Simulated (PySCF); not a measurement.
The numbers are results of PBE-D3(BJ)/def2-TZVP // PBE0-D3(BJ)/def2-SVP in PySCF 2.14.0, not measurements. All species are isolated molecules in the gas phase. Excitations are Tamm–Dancoff values on a coarser integration grid. The basis has no diffuse functions, so Rydberg states are missing or too high.

Reference species (SMILES): `[CH]1=Cc2cccc[c]2[SnH2]1` (neutral, multiplicity 1).

T1 excitation (TDA): 3.03 eV
S1–T1 gap (TDA): 1.23 eV

Changed species: `O=S1(=O)C=Cc2ccccc21` (E = S(=O)(=O); the reference has E = [SnH2]).

Problem. Predict the effect on the T1 excitation (TDA) and S1–T1 gap (TDA).

Solution. the T1 excitation (TDA) drops by 0.17 eV, to 2.86 eV; the S1–T1 gap (TDA) decreases by 0.14 eV, to 1.09 eV.
